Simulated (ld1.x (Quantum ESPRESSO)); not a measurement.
Pseudopotential generation for Ti: ultrasoft, LDA (PZ), non-relativistic.

```json
{"Element": "titanium", "Generator": "ld1.x (Quantum ESPRESSO) 7.5", "Type": "ultrasoft", "Functional": "LDA (PZ)", "Relativity": "non-relativistic", "Frozen core": "[Ar]", "Valence charge": "4", "Reference configuration": "3d2 4s2 4p0", "Partial waves": "4s (bound): rcut 2.60, rcutus 2.90 bohr; 4s channel at 1.05 Ry: rcut 2.60, rcutus 2.90 bohr; 4p (bound, empty): rcut 2.15, rcutus 3.10 bohr; 4p channel at 1.9 Ry: rcut 2.15, rcutus 3.10 bohr; 3d (bound): rcut 1.55, rcutus 1.70 bohr; 3d channel at 1.05 Ry: rcut 1.55, rcutus 1.70 bohr", "Local potential": "all-electron potential smoothed inside 1.65 bohr (lloc = -2)", "Core correction": "Bessel-smoothed model core inside 1.75 bohr", "Augmentation charge": "PSQ, inside the norm-conserving radii"}
```

All-electron outer shells of the reference configuration (LDA (PZ), non-relativistic, ld1.x):

| shell | level (eV) | outermost node (bohr) | outermost maximum (bohr) |
| --- | --- | --- | --- |
| 3p | -38.71 | 0.37 | 0.90 |
| 3d | -4.62 | – | 0.97 |
| 4s | -4.56 | 1.25 | 2.92 |
| 4p | -1.55 | 1.39 | 3.80 |

(1) Estimate the cutoffs (Ry, on a coarse ladder) from which the occupation-weighted sum of valence levels, in a spherical-Bessel basis at the reference potential, stays within 10 and 1 mRy of its value at 400 Ry.

(2) Does the potential have ghost states?

(3) Is the overlap operator S = 1 + Σ q|β⟩⟨β| positive definite (Bessel basis up to 400 Ry)?

(4) Which valence shell sets the plane-wave cutoff?

(5) Tests: 3d2 4s1 4p0; 3d2 4s0 4p0; 3d1 4s0 4p0; 3d2 4s0 4p2; 3d3 4s1 4p0; 3d2 4s1.5 4p0; 3d2.5 4s1.5 4p0. Which has the largest error in its energy relative to the reference configuration, and how large is it?

## Answers

(1) 35 Ry and 40 Ry.

(2) No extra level below or beside the all-electron valence levels (s, p, d, f tested).

(3) Yes: its lowest eigenvalue is 0.42 (s channel).

(4) 3d: its level needs 35 Ry to come within 1 mRy, against 6 Ry for 4s.

(5) 3d1 4s0 4p0, with -722 meV (all-electron minus pseudo) on +48.52 eV.

Run time: the run behind this needed 1.2 s on one thread (processor not recorded).
